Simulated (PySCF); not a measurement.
Compound: C8H5N3.
Atom-mapped SMILES: `[CH2:1]=[C:2]([C:3]#[N:4])[CH2:5]/[C:6]([C:7]#[N:8])=[CH:9]\[C:10]#[N:11]` (hydrogens: H12, H13 on C1; H14, H15 on C5; H16 on C9)

Method: PBE0-D3(BJ)/def2-SVP geometry optimisation, gas phase in PySCF; density fitting, grid level 1; the optimiser is geomeTRIC in internal coordinates, started from a GFN2-xTB structure with every atom displaced at random (about 0.01 Å).

Step 0: E = -12819.7909 eV
```
atom  x, y, z in Å  |  force x, y, z in eV/Å
C1      2.1631   -0.9180   -0.9638   -1.968   1.136  -0.226
C2      1.3213   -0.0740   -0.3178    0.309  -0.683  -1.042
C3      1.6487    0.4281    0.9575    0.780   0.548   1.568
N4      1.9487    0.8393    2.0062   -0.312  -0.230  -0.632
C5     -0.0305    0.3620   -0.8342    0.088  -0.061   0.923
C6     -1.0964   -0.2607    0.0289   -0.160   0.339   0.216
C7     -1.1708   -1.6762   -0.0567   -0.169   2.295   0.326
N8     -1.2167   -2.8091   -0.1598   -0.072  -2.799  -0.274
C9     -1.9009    0.4140    0.8892    0.649  -0.627  -0.860
C10    -1.8654    1.8069    1.0017    0.044  -0.755  -0.081
N11    -1.8574    2.9498    1.0858    0.022   1.875   0.154
H12     3.0974   -1.1863   -0.5478    1.156  -0.438   0.469
H13     1.8545   -1.2835   -1.9436    0.187  -0.179  -0.078
H14    -0.1587    0.0479   -1.8548   -0.075  -0.230  -0.831
H15    -0.1225    1.4459   -0.7692    0.007   0.372  -0.098
H16    -2.6308   -0.0880    1.4909   -0.488  -0.563   0.464
```

Step 1: E = -12819.9319 eV
```
atom  x, y, z in Å  |  force x, y, z in eV/Å
C1      2.2091   -0.8176   -1.0443    0.349  -0.126   0.211
C2      1.3558   -0.0813   -0.3241   -0.062   0.106   0.085
C3      1.6811    0.3777    0.9995   -0.320  -0.527  -1.157
N4      1.8051    0.7386    2.0842    0.270   0.432   1.126
C5     -0.0259    0.3120   -0.7959   -0.021   0.018  -0.174
C6     -1.1072   -0.2917    0.0624    0.064   0.068   0.020
C7     -1.2485   -1.7131    0.0217    0.030  -0.135  -0.068
N8     -1.3288   -2.8672   -0.0624   -0.005   0.066   0.026
C9     -1.9099    0.4295    0.8733   -0.162  -0.016   0.137
C10    -1.8353    1.8481    0.9601   -0.007  -0.063  -0.001
N11    -1.7947    3.0049    1.0267    0.004   0.052   0.007
H12     3.1968   -1.0884   -0.6458   -0.210   0.081  -0.127
H13     1.9389   -1.1808   -2.0358   -0.036  -0.015  -0.082
H14    -0.1585   -0.0161   -1.8415    0.032   0.034   0.117
H15    -0.1285    1.4080   -0.7610   -0.001  -0.021  -0.054
H16    -2.6656   -0.0646    1.4955    0.075   0.045  -0.067
```

Step 2: E = -12819.9443 eV
```
atom  x, y, z in Å  |  force x, y, z in eV/Å
C1      2.2025   -0.8413   -1.0258   -0.023  -0.038  -0.120
C2      1.3492   -0.0866   -0.3213    0.125   0.050   0.100
C3      1.7003    0.3730    0.9938   -0.208   0.014   0.115
N4      1.8740    0.7479    2.0777    0.096  -0.008  -0.100
C5     -0.0266    0.3198   -0.8013    0.014   0.055   0.007
C6     -1.1113   -0.2738    0.0611    0.045   0.017  -0.014
C7     -1.2306   -1.6984    0.0065   -0.071  -0.040   0.032
N8     -1.2946   -2.8525   -0.0846    0.003   0.010   0.006
C9     -1.9263    0.4364    0.8728    0.010  -0.049  -0.009
C10    -1.8701    1.8545    0.9755    0.028  -0.019  -0.040
N11    -1.8440    3.0113    1.0558    0.002   0.000   0.004
H12     3.1901   -1.1066   -0.6419   -0.041   0.017   0.035
H13     1.9255   -1.2118   -2.0156   -0.001   0.000  -0.017
H14    -0.1561   -0.0198   -1.8399    0.002  -0.005   0.011
H15    -0.1207    1.4164   -0.7849    0.012   0.006  -0.008
H16    -2.6777   -0.0704    1.4846    0.006  -0.012  -0.003
```

Step 3: E = -12819.9467 eV
```
atom  x, y, z in Å  |  force x, y, z in eV/Å
C1      2.1946   -0.8294   -1.0307   -0.057   0.043  -0.006
C2      1.3472   -0.0797   -0.3120    0.036   0.004  -0.034
C3      1.6931    0.3743    1.0055   -0.004   0.112   0.402
N4      1.8913    0.7518    2.0873   -0.015  -0.133  -0.416
C5     -0.0271    0.3256   -0.7935   -0.014  -0.054   0.021
C6     -1.1095   -0.2845    0.0609   -0.040  -0.040   0.006
C7     -1.2424   -1.7095    0.0117    0.053   0.037  -0.047
N8     -1.3175   -2.8631   -0.0725   -0.011  -0.016   0.010
C9     -1.9273    0.4222    0.8711    0.070   0.064  -0.051
C10    -1.8501    1.8402    0.9554   -0.072   0.054   0.065
N11    -1.8066    2.9974    1.0215    0.008  -0.014  -0.004
H12     3.1775   -1.0932   -0.6419    0.075  -0.047   0.015
H13     1.9187   -1.1890   -2.0261    0.003   0.022   0.044
H14    -0.1500   -0.0093   -1.8330   -0.007  -0.014  -0.036
H15    -0.1256    1.4216   -0.7735   -0.016  -0.009   0.016
H16    -2.6825   -0.0773    1.4823   -0.012  -0.009   0.015
```

Question: Estimate the geometry and energy of step 4. (The exact step hangs on the optimiser's Hessian estimate; all steps are aligned on step 3, rigid shifts and turns removed.)

Answer: E = -12819.9492 eV, largest force 0.139 eV/Å
```
atom  x, y, z in Å  |  force x, y, z in eV/Å
C1      2.1957   -0.8375   -1.0284   -0.020   0.021   0.031
C2      1.3515   -0.0819   -0.3124    0.005  -0.004  -0.044
C3      1.7000    0.3754    1.0028   -0.014   0.024   0.132
N4      1.9158    0.7572    2.0771    0.013  -0.041  -0.132
C5     -0.0214    0.3251   -0.7973   -0.008  -0.025   0.001
C6     -1.1067   -0.2796    0.0563   -0.012   0.052   0.003
C7     -1.2409   -1.7044    0.0094    0.036   0.032  -0.025
N8     -1.3182   -2.8582   -0.0709   -0.007  -0.008   0.005
C9     -1.9250    0.4299    0.8639   -0.031  -0.014   0.031
C10    -1.8731    1.8481    0.9677    0.035  -0.009  -0.030
N11    -1.8489    3.0049    1.0492   -0.001  -0.008   0.003
H12     3.1754   -1.1125   -0.6364    0.044  -0.020  -0.003
H13     1.9181   -1.1955   -2.0232    0.000   0.007   0.020
H14    -0.1436   -0.0137   -1.8362   -0.001  -0.001  -0.020
H15    -0.1183    1.4211   -0.7804   -0.016   0.001   0.013
H16    -2.6768   -0.0801    1.4713   -0.021  -0.006   0.017
```

The energy changes by -0.0025 eV. The first-order estimate −F·Δx gives -0.0056 eV and the mean of the old and new forces, exact on a quadratic surface, -0.0026 eV. The step makes an angle of 83° with the force vector and moves no atom by more than 0.051 Å.

What follows is the cost of the whole optimisation. On one thread, AMD EPYC 7R13 (x86_64) (shared host), this took 1.9 min and 0.74 GiB of memory at its peak.
